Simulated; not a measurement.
`B[Si](C)(C)C` + `[Li][OH]` → `[Li][O][Si](C)(C)C` + BH₃  (cleavage of the Si–B bond)

Gas-phase electronic energies from the program, PBE0-D4/def2-TZVP geometries. CCSD(T)/CBS adds triple-zeta CCSD(T) − MP2 to the extrapolated MP2 energy (def2 sets, frozen cores). This one scheme is used for every species. DFT in def2-TZVPP. For Li outer-core shells are correlated without core-valence functions, which leaves a few kJ/mol of doubt a bond. Each species was taken in one conformer, which may not be the lowest.

CCSD(T)/CBS gives -164.4 kJ/mol.

Another level gave -163.7 kJ/mol. Which?
A. MP2/def2-TZVPP
B. PBE/def2-TZVPP
C. PBE-QIDH/def2-TZVPP
D. CCSD(T)/def2-TZVPP

C. PBE-QIDH -163.7, MP2/def2-TZVPP -173.0, CCSD(T)/def2-TZVPP -168.4, PBE -139.0 kJ/mol.

Largest T1 diagnostic among the species: 0.013.

From BLYP to BHLYP (50 % exact exchange), in def2-TZVPP and without D4, ΔE moves by −20.2 kJ/mol. Leaving LDA and LC-ωPBE aside and taking each functional with its dispersion term where it has one, the values, not all of them listed here, spread over 34.1 kJ/mol, from BHLYP-D4 to PBE-D4. In def2-TZVPP, CCSD(T) changes the Hartree–Fock value by +20.2 kJ/mol (the triples alone add +1.4 kJ/mol) and MP2 changes it by +15.6 kJ/mol.

CCSD(T)/CBS has its own doubt, a few kJ/mol and more with outer-core shells, so smaller differences from it don't rank the levels.

Wall-clock times of runs on species here: PBE0-D4/def2-TZVP vibrational analysis (4 runs), 3.5 s to 4.7 min each. They ran on 2 to 4 threads of AMD EPYC 7R13 or Arm Neoverse V1 (where recorded), plus one NVIDIA H100 GPU for one of the runs. Some shared hosts and GPUs; development build.
